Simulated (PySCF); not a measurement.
A PySCF script (with the pyscf-properties extension) for the NMR shieldings of SMILES FC(F)CCS[CH2][GeH3], C₄H₁₀F₂GeS, on a GFN2-xTB geometry:

```python
import basis_set_exchange as bse
import numpy as np
from pyscf import gto, dft
from pyscf.prop import nmr

atoms = """
F    -3.327184    0.743274   -0.115049
C    -2.506927   -0.335431   -0.117930
F    -3.224155   -1.356364    0.413463
C    -1.260455   -0.066441    0.710806
C    -0.302399    0.863211   -0.016689
S     0.317974    0.176086   -1.585247
C     1.269079   -1.267037   -1.013707
Ge    2.620881   -0.884372    0.377378
H    -2.284448   -0.585992   -1.166741
H    -1.565353    0.385692    1.657703
H    -0.784351   -1.025608    0.926823
H     0.558241    1.101411    0.612391
H    -0.805119    1.787852   -0.300733
H     1.775619   -1.614754   -1.913929
H     0.573434   -2.049920   -0.708949
H     3.338178    0.385837    0.072688
H     1.999821   -0.770386    1.734493
H     3.598404   -2.010261    0.421571
"""
names = dict.fromkeys(["F", "C", "S", "Ge", "H"], "pcSseg-1")
basis = {el: gto.basis.parse(bse.get_basis(n, elements=[el], fmt="nwchem")) for el, n in names.items()}
mol = gto.M(atom=atoms, basis=basis, charge=0, verbose=0)
mf = dft.RKS(mol, xc="PBE0")
mf.grids.level = 2
mf.grids.alignment = dft.numint.BLKSIZE   # the property module wants whole blocks of grid points
mf.conv_tol = 1e-9
mf.kernel()

calc = nmr.RKS(mf)   # GIAO
C = mf.mo_coeff
Co = C[:, mf.mo_occ > 0]
resp = mf.gen_response(singlet=True, hermi=2)
def vind(x):   # induced exchange potential for any number of trial vectors
    d = np.einsum("pi,xij,qj->xpq", C, 2 * x.reshape(-1, C.shape[1], Co.shape[1]), Co, optimize=True)
    return np.einsum("xpq,pi,qj->xij", resp(d - d.transpose(0, 2, 1)), C, Co, optimize=True).ravel()
mo1, _ = nmr.rhf.solve_mo1(calc, with_cphf=vind)
sigma = calc.kernel(mo1)
for i, s in enumerate(sigma):   # ppm
    w = np.linalg.eigvalsh((s + s.T) / 2)
    print("%2d %-2s iso %8.1f  s11 %8.1f  s22 %8.1f  s33 %8.1f" % (i, mol.atom_pure_symbol(i), w.mean(), *w))
```

Question: What are the results?

Answer: 
```
 0 F  iso    316.0  s11    230.5  s22    340.1  s33    377.3
 1 C  iso     65.0  s11     44.5  s22     67.2  s33     83.4
 2 F  iso    313.7  s11    196.2  s22    333.6  s33    411.2
 3 C  iso    153.3  s11    141.2  s22    145.7  s33    172.9
 4 C  iso    155.3  s11    141.7  s22    153.7  s33    170.6
 5 S  iso    535.0  s11    409.3  s22    498.2  s33    697.3
 6 C  iso    174.5  s11    154.7  s22    174.4  s33    194.4
 7 Ge iso   1567.4  s11   1444.7  s22   1574.0  s33   1683.3
 8 H  iso     24.9  s11     21.5  s22     25.1  s33     28.0
 9 H  iso     29.7  s11     25.4  s22     28.3  s33     35.3
10 H  iso     29.8  s11     24.4  s22     31.7  s33     33.2
11 H  iso     28.8  s11     23.3  s22     29.1  s33     33.9
12 H  iso     29.3  s11     23.4  s22     28.0  s33     36.4
13 H  iso     29.8  s11     23.1  s22     28.3  s33     38.2
14 H  iso     29.3  s11     22.8  s22     29.0  s33     36.0
15 H  iso     28.2  s11     21.4  s22     23.5  s33     39.6
16 H  iso     27.9  s11     20.4  s22     25.0  s33     38.2
17 H  iso     28.0  s11     21.1  s22     22.3  s33     40.7
```

These numbers come from an equivalent density-fitted implementation of the same equations, which agrees with the script to about 0.01 ppm for H and up to a few tenths of a ppm for heavy atoms, so last digits may differ.

Relativistic effects, spin–orbit coupling among them, are left out; they matter for Ge and for the light atoms bonded to it.

Size and cost of the density-fitted run: 217 basis functions, 47 s wall time on 1 thread of an Arm Neoverse V1, shared host; peak memory 0.9 GiB.
